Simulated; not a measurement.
The gradient vanishes at this geometry of AsH4.

```xyz
5

As     0.0000     0.0000     0.0000
H      1.4508     0.0000     0.4581
H      0.0000     1.4508    -0.4581
H     -1.4508     0.0000     0.4581
H      0.0000    -1.4508    -0.4581
```
Charge 0, spin multiplicity 2.

**Question.** Minimum or saddle, according to frozen-core MP2/def2-TZVP, unrestricted as run?

**Answer.** First-order saddle, 1176i cm⁻¹. Harmonic wavenumbers (cm⁻¹): 1176i, 935, 966, 966, 1300, 1880, 2144, 2144, 2261. The lowest imaginary mode moves mainly H2, H3, H4, H5. Stepping along it and relaxing lowers the energy by 19.5 kcal/mol: the bonds are kept, in a shape that is four-coordinate with largest angles of 173° and 97° (that point against this one: As–H 1.50/1.64 against 1.52 Å; sorted bond angles differing by up to 48°), and the point group is then C2v (minimum). At the final point <S²> of the reference = 0.79.
